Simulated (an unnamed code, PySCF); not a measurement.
Stretching the Al1–H2 bond in AlH3Se (SMILES [AlH2][SeH]) (multiplicity 1 held, fragments rigid). Energies count from the point at 1.573 Å.
Geometry at that point (charge 0, multiplicity 1):
```json
[
 {"atom": "Al", "x (Å)": "0.3641", "y (Å)": "0.0275", "z (Å)": "-1.5573"},
 {"atom": "H", "x (Å)": "-0.6985", "y (Å)": "-0.5698", "z (Å)": "-2.5521"},
 {"atom": "H", "x (Å)": "1.7454", "y (Å)": "0.6424", "z (Å)": "-1.9937"},
 {"atom": "Se", "x (Å)": "-0.2012", "y (Å)": "-0.0305", "z (Å)": "0.6966"},
 {"atom": "H", "x (Å)": "1.0606", "y (Å)": "0.6067", "z (Å)": "1.1072"}
]
```

```tsv
level	energy at R = 5.035 Å (kcal/mol)	cost
R-HF/3-21G	163.97	-
U-HF/LANL2DZ	64.19	-
R-HF/def2-TZVPP	155.92	-
U-HF/def2-TZVPP	68.11	-
R-PBE/def2-TZVPP	107.44	×1
U-r2SCAN/def2-TZVPP	83.32	-
R-B3LYP/LANL2DZ	122.24	-
R-B3LYP/def2-TZVPP	118.46	×0.8
U-B3LYP/def2-TZVPP	86.40	-
U-wB97X-V/def2-TZVPP	88.75	-
U-MP2/def2-TZVPP	84.07	-
R-SCS-MP2/def2-TZVPP	113.37	-
U-SCS-MP2/def2-TZVPP	87.38	-
U-CCSD/def2-TZVPP	87.12	-
R-CCSD(T)/def2-TZVPP	77.01	×4
U-CCSD(T)/def2-TZVPP	87.09	-
CASSCF(2,2)/def2-TZVPP	77.21	-
SC-NEVPT2 on CASSCF(2,2)/def2-TZVPP	83.12	-
FIC-NEVPT4(SD) on CASSCF(2,2)/def2-TZVPP	86.53	-
FIC-MRCISD+Q on CASSCF(2,2)/def2-TZVPP	87.15	-
```

The rows run from 64.19 (U-HF/LANL2DZ) to 163.97 kcal/mol (R-HF/3-21G). The 3 U-functionals in def2-TZVPP without D3 or D4 span 5.43, from U-r2SCAN to U-wB97X-V. The R-CCSD(T) value of 77.01 kcal/mol, well below U-CCSD(T) (87.09) and FIC-MRCISD+Q (87.15), is a failure of coupled cluster on a closed-shell reference at so long a bond, where its curve typically turns over, and is not the bond's true energy.

R- and RO- levels are restricted; in cc, def2 and unpolarised 6-31G sets they are followed outwards from rest. U- levels take the lowest unrestricted solution at each point, which mixes spins at long bonds. Active spaces are followed from a long bond inwards. Levels need not reach the same state.

Correlated levels freeze the cores. Filled d and f shells under p-block atoms count as core. Rows in 3-21G, LANL2DZ carry no dispersion term and start afresh at each structure; the Pople sets are all-electron and without relativity. LANL2DZ brings its own core potentials from Na on.

Doubts at one or more of the structures used: a restricted determinant that unrestricted orbitals would lower (R-HF/3-21G, R-HF/def2-TZVPP, R-PBE/def2-TZVPP, R-B3LYP/def2-TZVPP, R-SCS-MP2/def2-TZVPP, R-CCSD(T)/def2-TZVPP); a spin-contaminated determinant (U-HF/LANL2DZ, U-HF/def2-TZVPP, U-r2SCAN/def2-TZVPP, U-B3LYP/def2-TZVPP, U-wB97X-V/def2-TZVPP, U-MP2/def2-TZVPP, U-SCS-MP2/def2-TZVPP, U-CCSD/def2-TZVPP, U-CCSD(T)/def2-TZVPP); other coupled-cluster roots lie near (R-CCSD(T)/def2-TZVPP); T1 above 0.05 (R-CCSD(T)/def2-TZVPP).

The values were computed with the unnamed code; PySCF for 3-21G rows, LANL2DZ rows. Each number belongs to the level named beside it.

Costs are rough ratios of core time to R-PBE/def2-TZVPP (about 3 s over the structures, on one shared machine); a dash marks a level with no comparable run of its own.
